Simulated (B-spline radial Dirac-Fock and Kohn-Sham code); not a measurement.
**How the binding energies of Hs⁶⁹⁺ add up**

System: the Hs⁶⁹⁺ ion in the configuration [Kr] 4d3 (predicted ground configuration); nuclear rms radius 5.9666 fm (A = 269).

Method: multi-electron Dirac-Fock with separately optimised hole states, Breit and Lamb-shift corrections added in first order. Computed with a radial B-spline solver. Correlation and solid-state effects are left out. Energies are counted from the vacuum level.

All terms are in eV, carry their sign (relaxation lowers the binding energy) and add up to the binding energy; ⟨r⟩ is the mean radius of the orbital in the initial state.

| subshell | −ε (Koopmans) | relaxation | Gaunt | retardation | self-energy | vacuum polarisation | binding energy | ⟨r⟩ (bohr) |
| --- | --- | --- | --- | --- | --- | --- | --- | --- |
| K | 178886.7 | -79.31 | -955.39 | 93.49 | -684.37 | 223.46 | 177484.6 | 0.011 |
| L1 | 39429.7 | -30.92 | -131.39 | 11.31 | -127.32 | 41.56 | 39192.9 | 0.043 |
| L2 | 38395.2 | -37.93 | -213.67 | 16.22 | -24.39 | 9.02 | 38144.5 | 0.034 |
| L3 | 29543.0 | -28.10 | -121.40 | 31.46 | -11.69 | -1.08 | 29412.2 | 0.046 |
| M1 | 13612.9 | -7.87 | -30.78 | 3.04 | -30.42 | 10.25 | 13557.2 | 0.112 |
| M2 | 13142.9 | -9.24 | -47.61 | 3.03 | -6.75 | 2.50 | 13084.9 | 0.104 |
| M3 | 10940.3 | -6.50 | -27.09 | 7.28 | -3.62 | -0.35 | 10910.0 | 0.126 |
| M4 | 10241.3 | -8.85 | -20.69 | 2.09 | 1.45 | -0.39 | 10214.9 | 0.107 |
| M5 | 9846.0 | -7.88 | -15.04 | 2.31 | 0.54 | -0.35 | 9825.6 | 0.113 |
| N1 | 6404.5 | -1.20 | -10.55 | 1.19 | -10.10 | 3.42 | 6387.3 | 0.228 |
| N2 | 6177.2 | -1.42 | -15.63 | 1.12 | -2.21 | 0.86 | 6159.9 | 0.222 |
| N3 | 5431.1 | -0.99 | -9.02 | 2.67 | -1.25 | -0.12 | 5422.4 | 0.253 |
| N4,5 | 5043.7 | -1.08 | -5.53 | 0.99 | 0.25 | -0.12 | 5038.2 | 0.248 |

For the deepest level, K (1s), the Breit terms make up -0.486 % of the binding energy, QED -0.260 % and orbital relaxation -0.045 %.

Spin-orbit splittings: 2p 8732.3 eV, 3p 2174.9 eV, 3d 389.4 eV, 4p 737.5 eV.

Going to the tabulated ground configuration of the next ion removes an electron from N4,5 (4d), computed at 5038.2 eV. NIST lists 5110 ± 50 eV as the ionisation energy of this species (theoretical), +71.82 eV from the computed value. Where a p, d or f shell is open in either ion the computed value averages over both j values and all terms, while the table refers to the lowest levels; that difference holds spin-orbit splitting (largest in heavy or highly charged ions), term energies where several electrons share open shells, and correlation, and it can reach 10 % or more.
